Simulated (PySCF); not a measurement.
Job file and geometry (Å, from GFN2-xTB) of an NMR shielding run on SMILES B[C@@H](CBr)OCC, C$_{4}$H$_{10}$BBrO, GIAO PBE0/pcSseg-1 NMR shielding, non-relativistic, gas phase (PySCF 2.14.0, density-fitted response routines); density fitting, a coarse starting grid and PySCF grid level 2 are the driver's defaults:

```
$ OMP_NUM_THREADS=1 python probes_run.py task.json out

{"job": {"kind": "nmr", "xc": "PBE0", "basis": "pcSseg-1"}, "charge": 0, "multiplicity": 1}
B     -1.079862    -1.240451    -0.327792
C     -0.809233     0.298551     0.092156
C     -2.055488     0.574355     0.927009
Br    -2.926336    -1.175005     1.147661
O      0.315213     0.563180     0.939603
C      1.513866     0.833647     0.262160
C      2.107842    -0.362567    -0.477423
H     -1.615517    -1.426335    -1.353140
H     -0.429383    -2.080641     0.158456
H     -0.764884     1.009449    -0.749775
H     -1.802740     0.934092     1.922195
H     -2.788606     1.217468     0.446923
H      2.201678     1.165701     1.044883
H      1.361374     1.664745    -0.447216
H      3.073076    -0.088067    -0.894641
H      1.451242    -0.681010    -1.283988
H      2.240758    -1.195083     0.208045
```

Q: What does the program print?

A: 
```
coarse grid: 63136 points
cycle   1  E = -2831.6267749975  dE = -5.364e-01  |g| = 9.075e-01  |ddm| = 3.609e+00
cycle   2  E = -2831.5621455671  dE =  6.463e-02  |g| = 9.353e-01  |ddm| = 1.507e+00
cycle   3  E = -2831.6970848550  dE = -1.349e-01  |g| = 2.596e-01  |ddm| = 1.185e+00
cycle   4  E = -2831.7081758227  dE = -1.109e-02  |g| = 5.965e-02  |ddm| = 2.210e-01
cycle   5  E = -2831.7087407035  dE = -5.649e-04  |g| = 1.192e-02  |ddm| = 5.655e-02
cycle   6  E = -2831.7087725455  dE = -3.184e-05  |g| = 3.050e-03  |ddm| = 1.401e-02
cycle   7  E = -2831.7087746576  dE = -2.112e-06  |g| = 1.205e-03  |ddm| = 3.926e-03
final grid: 134048 points
cycle   8  E = -2831.7087406023  dE =  3.536e-07  |g| = 1.743e-03  |ddm| = 3.017e-03
cycle   9  E = -2831.7087395810  dE =  1.021e-06  |g| = 2.644e-03  |ddm| = 3.849e-03
cycle  10  E = -2831.7087413859  dE = -1.805e-06  |g| = 1.312e-04  |ddm| = 2.367e-03
cycle  11  E = -2831.7087413895  dE = -3.577e-09  |g| = 1.105e-05  |ddm| = 1.236e-04
cycle  12  E = -2831.7087413895  dE = -2.365e-11  |g| = 5.122e-06  |ddm| = 1.643e-05
converged SCF energy = -2831.7087413895

GIAO shielding tensors (ppm)
atom      isotropic    diamagn.    paramagn.     s11        s22        s33       span
  0 B       71.453     189.608    -118.155     34.476     46.159    133.724     99.249
  1 C      112.200     244.464    -132.264     87.720     97.541    151.339     63.619
  2 C      130.260     246.372    -116.112     94.747    133.074    162.960     68.213
  3 Br    2595.422    3124.023    -528.601   2302.062   2394.819   3089.384    787.322
  4 O      253.369     398.207    -144.838    211.182    256.397    292.528     81.346
  5 C      115.622     243.058    -127.436     83.909     96.267    166.689     82.780
  6 C      166.973     249.998     -83.025    151.099    167.613    182.208     31.109
  7 H       26.228      29.529      -3.300     21.057     25.882     31.747     10.690
  8 H       26.258      29.806      -3.548     19.896     26.660     32.219     12.324
  9 H       28.266      31.404      -3.138     23.825     28.726     32.248      8.424
 10 H       27.176      28.615      -1.439     21.649     26.847     33.032     11.383
 11 H       26.812      28.091      -1.279     20.729     26.244     33.465     12.736
 12 H       27.524      29.037      -1.513     22.378     27.044     33.149     10.771
 13 H       28.385      30.360      -1.975     23.072     28.584     33.498     10.426
 14 H       30.984      28.495       2.489     27.121     27.734     38.097     10.976
 15 H       30.968      31.587      -0.619     26.978     31.498     34.428      7.450
 16 H       30.364      30.272       0.092     26.793     28.925     35.374      8.581
```

Relativistic effects, spin–orbit coupling among them, are left out; they matter for Br and for the light atoms bonded to it.

Size and cost of the density-fitted run: 193 basis functions, 76 s wall time on 1 thread of an Arm Neoverse N1, shared host; peak memory 0.99 GiB.
